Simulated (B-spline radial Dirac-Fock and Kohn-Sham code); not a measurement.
Elastic scattering of 85.2 eV electrons by the free uranium atom

Calculated with a radial finite-basis atomic code, using relativistic (Dirac) partial waves in the static field of the Dirac-Fock atom with Furness-McCarthy exchange, without polarisation or absorption potentials. Below a few hundred eV the neglected polarisation potential matters, most of all at small angles.

| θ (°) | dσ/dΩ (a₀²/sr) | Sherman function |
| --- | --- | --- |
| 5 | 169 | 0.003 |
| 10 | 98.2 | 0.006 |
| 15 | 42.4 | 0.010 |
| 20 | 14.0 | 0.007 |
| 25 | 3.26 | -0.044 |
| 30 | 0.628 | -0.368 |
| 35 | 0.984 | -0.180 |
| 40 | 1.93 | -0.020 |
| 45 | 2.44 | 0.048 |
| 50 | 2.25 | 0.106 |
| 55 | 1.58 | 0.187 |
| 60 | 0.820 | 0.343 |
| 65 | 0.324 | 0.642 |
| 70 | 0.242 | 0.403 |
| 75 | 0.506 | -0.050 |
| 80 | 0.900 | -0.154 |
| 85 | 1.20 | -0.187 |
| 90 | 1.26 | -0.216 |
| 95 | 1.12 | -0.250 |
| 100 | 0.919 | -0.273 |
| 105 | 0.840 | -0.226 |
| 110 | 0.992 | -0.110 |
| 115 | 1.35 | -0.017 |
| 120 | 1.73 | 0.033 |
| 125 | 1.93 | 0.060 |
| 130 | 1.78 | 0.082 |
| 135 | 1.26 | 0.111 |
| 140 | 0.592 | 0.173 |
| 145 | 0.119 | 0.347 |
| 150 | 0.224 | -0.132 |
| 155 | 1.15 | -0.081 |
| 160 | 2.90 | -0.047 |
| 165 | 5.17 | -0.028 |
| 170 | 7.42 | -0.016 |
| 175 | 9.08 | -0.008 |

The total elastic cross section is 42.9 a₀², the first transport cross section 18.0 a₀² and the second, weighted with (3/2) sin²θ, 15.6 a₀². The mean deflection is ⟨1 − cos θ⟩ = 0.421, and 21 % of the collisions scatter beyond 90°.

On this grid of angles the cross section has minima near 30°, 70°, 105°, 145°, from interference among the few low partial waves with large phase shifts.

Phase shifts modulo π (rad) for κ = −1 to −5: 0.002, 0.539, 0.768, 0.251, -1.537.
